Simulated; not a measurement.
The einsteinium anion Es- inside a hard spherical wall (all orbitals vanish at R), configuration held at [Rn] 5f12 7s2 and not refilled when levels cross. Method: scalar-relativistic Kohn-Sham, r2SCAN, spin-polarised, spherical densities, finite nucleus; open shells are filled with parallel spins first (spin-orbit coupling, left out, can overturn this in heavy ions); meta-GGA in the generalised Kohn-Sham scheme; Fermi nuclear charge, rms radius 5.85 fm (estimated from 0.836 A^(1/3) + 0.57 fm); computed with a radial shooting solver on a logarithmic mesh with Libxc functionals. Eigenvalues in eV for spin up, with the zero of energy where the potential of the charges vanishes at infinity; a dash marks a level that is unbound or too diffuse for the functional's potential to be trusted. A positive occupied level is held by the wall or, in an anion where self-interaction has pushed it up, behind a barrier. The pressure on the wall is -dE/dV.

R (bohr),E (hartree),kinetic (hartree),e(6s),e(6p),e(7s),e(5f),"e(7p, empty)","e(6d, empty)",pressure (GPa)
8,-33798.4998,41075.730,-49.092,-15.708,2.542,5.650,5.835,6.738,1.24
5,-33798.1120,41077.103,-43.998,-10.987,9.397,10.747,17.604,13.092,35.5
4,-33797.3927,41079.919,-39.165,-6.624,19.080,15.835,32.953,19.688,189
2.5,-33788.4127,41114.882,-11.101,24.057,99.817,47.829,139.45,64.848,6990
2,-33770.5932,41178.223,25.066,70.036,216.79,85.220,278.78,129.07,36300

Timing: 5 timed runs behind this needed 0.23 to 0.36 s of wall time each (median 0.24 s), on one thread (processor not recorded).
